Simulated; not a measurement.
Relaxation path of SiH(NMe2)3 (intended: SMILES CN(C)[SiH](N(C)C)N(C)C) (torsions set: N2-Si1-N5-C6 = 0 deg, N2-Si1-N8-C9 = 180 deg; pre-relaxed with GFN2-xTB). Method: PBE0/def2-SVP, restricted.

SMILES: CN(C)[SiH](N(C)C)N(C)C
```xyz
29

Si    -0.1873    -0.6519    -0.0819
N     -1.2462     0.1707     0.9982
C     -2.5194     0.6829     0.5602
C     -1.2435    -0.1262     2.4081
N     -0.3437     0.1641    -1.5996
C     -0.0978     1.5795    -1.7206
C     -0.2390    -0.5168    -2.8618
N      1.3493    -0.6577     0.7123
C      2.3637    -1.6223     0.3802
C      1.9027     0.5169     1.3387
H     -0.4854    -2.0621    -0.3642
H     -2.7369     1.6295     1.0662
H     -3.3334    -0.0167     0.7880
H     -2.4955     0.8484    -0.5114
H     -2.0307    -0.8455     2.6666
H     -0.2850    -0.5481     2.6901
H     -1.4194     0.7874     2.9857
H      0.9132     1.7819    -2.0992
H     -0.8132     2.0302    -2.4178
H     -0.2065     2.0538    -0.7496
H     -0.9562    -0.0976    -3.5757
H     -0.4556    -1.5726    -2.7289
H      0.7653    -0.4186    -3.2958
H      3.0915    -1.2177    -0.3360
H      1.9037    -2.5033    -0.0576
H      2.9087    -1.9201     1.2821
H      2.4113     0.2438     2.2702
H      2.6356     1.0127     0.6884
H      1.1072     1.2203     1.5647
```
Charge 0, spin multiplicity 1.

Energy above the end point at the optimiser's evaluations (trial steps that it rejected included):

```
evaluation | kcal/mol
        1 | ############################## 2.87
        2 | ###### 0.57
        3 | ## 0.22
        4 | # 0.10
        5 |  0.04
        6 |  0.02
        7 |  0.01
        8 |  0.01
        9 |  0.01
       10 |  0.00
       11 |  0.00
       12 |  0.00
       13 |  0.00
       14 |  0.00
```

Distances along the way (Å):

| evaluation | Si1–H11 | Si1–N2 | C10–H29 |
|---|---|---|---|
| 1 | 1.47 | 1.72 | 1.09 |
| 3 | 1.50 | 1.74 | 1.10 |
| 6 | 1.50 | 1.74 | 1.10 |
| 8 | 1.50 | 1.74 | 1.10 |
| 11 | 1.50 | 1.74 | 1.10 |
| 14 | 1.50 | 1.74 | 1.10 |

Outcome: the intended bonds are there; minimum (Cs).
